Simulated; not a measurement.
`C[CH2][Al]([OH])[O]C` + H₂S → `C[CH2][Al]([SH])[O]C` + H₂O  (ligand exchange at the Al–O bond)

Calculated with an electronic-structure code (gas phase, PBE0-D4/def2-TZVP geometries, no zero-point term in ΔE). CCSD(T)/CBS adds triple-zeta CCSD(T) − MP2 to the extrapolated MP2 energy (def2 sets, frozen cores). This one scheme is used for every species. Functionals use def2-TZVPP. B3LYP here is the variant with VWN-RPA as its local correlation; programs differ in this. One conformer a species, not always the lowest.

```json
{"level": "PBE-D4", "ΔE (kJ/mol)": "11.0", "difference from CCSD(T)/CBS": "-5.0"}
{"level": "r2SCAN-D4", "ΔE (kJ/mol)": "17.5", "difference from CCSD(T)/CBS": "1.5"}
{"level": "PBE0-D4", "ΔE (kJ/mol)": "10.4", "difference from CCSD(T)/CBS": "-5.6"}
{"level": "B3LYP-D4", "ΔE (kJ/mol)": "21.9", "difference from CCSD(T)/CBS": "5.9"}
{"level": "ωB97X-V", "ΔE (kJ/mol)": "20.6", "difference from CCSD(T)/CBS": "4.6"}
{"level": "ωB97M-V", "ΔE (kJ/mol)": "20.2", "difference from CCSD(T)/CBS": "4.2"}
{"level": "B2PLYP", "ΔE (kJ/mol)": "24.7", "difference from CCSD(T)/CBS": "8.7"}
{"level": "PBE", "ΔE (kJ/mol)": "14.0", "difference from CCSD(T)/CBS": "-2.0"}
{"level": "r2SCAN", "ΔE (kJ/mol)": "18.2", "difference from CCSD(T)/CBS": "2.2"}
{"level": "PBE0", "ΔE (kJ/mol)": "13.1", "difference from CCSD(T)/CBS": "-2.9"}
{"level": "B3LYP", "ΔE (kJ/mol)": "26.9", "difference from CCSD(T)/CBS": "10.9"}
{"level": "HF/def2-TZVPP", "ΔE (kJ/mol)": "27.9", "difference from CCSD(T)/CBS": "11.9"}
{"level": "MP2/def2-TZVPP", "ΔE (kJ/mol)": "17.7", "difference from CCSD(T)/CBS": "1.7"}
{"level": "SCS-MP2/def2-TZVPP", "ΔE (kJ/mol)": "22.8", "difference from CCSD(T)/CBS": "6.8"}
{"level": "CCSD/def2-TZVPP", "ΔE (kJ/mol)": "22.6", "difference from CCSD(T)/CBS": "6.6"}
{"level": "CCSD(T)/def2-TZVPP", "ΔE (kJ/mol)": "20.1", "difference from CCSD(T)/CBS": "4.1"}
{"level": "HF/def2-QZVPP", "ΔE (kJ/mol)": "29.1", "difference from CCSD(T)/CBS": "13.1"}
{"level": "MP2/def2-QZVPP", "ΔE (kJ/mol)": "15.7", "difference from CCSD(T)/CBS": "-0.3"}
{"level": "SCS-MP2/def2-QZVPP", "ΔE (kJ/mol)": "20.7", "difference from CCSD(T)/CBS": "4.7"}
{"level": "HF/CBS(def2)", "ΔE (kJ/mol)": "29.3", "difference from CCSD(T)/CBS": "13.3"}
{"level": "MP2/CBS(def2)", "ΔE (kJ/mol)": "13.6", "difference from CCSD(T)/CBS": "-2.4"}
{"level": "CCSD/CBS(def2)", "ΔE (kJ/mol)": "18.6", "difference from CCSD(T)/CBS": "2.6"}
{"level": "CCSD(T)/CBS", "ΔE (kJ/mol)": "16.0", "difference from CCSD(T)/CBS": "0"}
```

Largest T1 diagnostic among the species: 0.011.

The D4 term adds −5.0 kJ/mol with B3LYP and −2.7 kJ/mol with PBE0; it sums over pairs of atoms, weighted by their polarisabilities, and B3LYP, whose exchange is more repulsive, gets the larger term. In def2-TZVPP, CCSD(T) changes the Hartree–Fock value by −7.9 kJ/mol (the triples alone add −2.5 kJ/mol) and MP2 changes it by −10.3 kJ/mol.

CCSD(T)/CBS has its own doubt, a few kJ/mol and more with outer-core shells, so smaller differences from it don't rank the levels.

Wall-clock times of runs on species here (3 to 15 atoms): B97M-V/def2-TZVPP single point (3 runs), 0.55 to 8 s each on 2 threads, plus one NVIDIA H100 GPU for one of the runs; PBE-D4/def2-TZVPP single point (4 runs), 0.2 to 6 s each on 2 threads, plus one NVIDIA H100 GPU for 2 of the runs; B3LYP-D4/def2-TZVPP single point (4 runs), 0.25 to 8.5 s each on 2 threads, plus one NVIDIA H100 GPU for 2 of the runs; wB97M-V/def2-TZVPP single point (4 runs), 0.55 to 13 s each on 2 threads, plus one NVIDIA H100 GPU for 2 of the runs; CCSD(T)/def2-QZVPP single point (2 runs), 1.4 to 8 s each on 2 threads; PBE0-D4/def2-TZVP relaxation (4 runs), 0.6 to 59 s each on 2 threads, plus one NVIDIA H100 GPU for 2 of the runs. The processor was AMD EPYC 7R13 (where recorded). Some hosts and some GPUs were shared with other jobs. The program was a development build.
